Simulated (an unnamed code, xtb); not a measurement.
## Isomers of C5H10O2 in order of energy

7 gas-phase structures of C5H10O2, from a drawn sample of its isomers (lower ones may exist). Each was relaxed with GFN2-xTB; where two conformers were screened, the lower at r2SCAN-D4/def2-SVP is listed:

A. `CCC1OCCO1`, a singlet
B. `CCCCC(=O)O`, a singlet
C. `CC(C)(C)C(=O)O`, a singlet
D. `COC1(C)COC1`, a singlet
E. `CCOC(=O)CC`, a singlet
F. `CC(C)CC(=O)O`, a singlet
G. `C[C@]1(CO)CCO1`, a singlet

Which do you expect lowest at r2SCAN-D4/def2-SVP, and how would the others follow?

Calculated order at r2SCAN-D4/def2-SVP: C (0.0), F (4.0), B (12.0), E (31.4), A (133.6), G (194.5), D (251.5) kJ/mol. Less than 1 kcal/mol parts C and F, so the order within that pair means little.

Energies above the lowest of each column, in kJ/mol; the last columns are at PBE-D3(BJ)/def2-SVP geometries and were run for some of them only (a dash: not run or not comparable):

| structure | GFN2-xTB | HF/STO-3G | r2SCAN-D4/def2-SVP | PBE-D3(BJ)/def2-SVP | CCSD(T)/def2-SVP + ΔMP2/def2-TZVPP |
| --- | --- | --- | --- | --- | --- |
| C | 0.0 | 78.4 | 0.0 | 0.0 | 0.0 |
| F | 3.7 | 79.3 | 4.0 | 0.4 | 5.5 |
| B | 12.4 | 80.8 | 12.0 | 7.0 | 14.9 |
| E | 14.3 | 66.2 | 31.4 | 29.9 | 42.3 |
| A | 44.9 | 0.0 | 133.6 | 131.4 | 131.3 |
| G | 114.2 | 123.7 | 194.5 | – | – |
| D | 134.7 | 125.7 | 251.5 | – | – |

CCSD(T)/def2-SVP + ΔMP2/def2-TZVPP puts C lowest of those it was run on; HF/STO-3G picks A. Some further structures that were screened fall inside this span and aren't listed. Flexible structures stand in one conformer each, not always the lowest. E keeps a small imaginary mode. Frequencies (GFN2-xTB) were run for A, B, C, E, F alone. The ΔMP2 step shifts differences by up to 14.9 kJ/mol, which makes them less sure. ΔMP2 is the change of the MP2 energy from the smaller to the larger basis.

Over these structures GFN2-xTB departs from r2SCAN-D4/def2-SVP by 44.6 kJ/mol on average once a common shift is removed. The r2SCAN-D4/def2-SVP energy: about 2 s on a shared host (unnamed code).

Hardware used for the timed runs behind this: 4 threads of Arm Neoverse V1. The machines were shared, and the unnamed code was a development build.
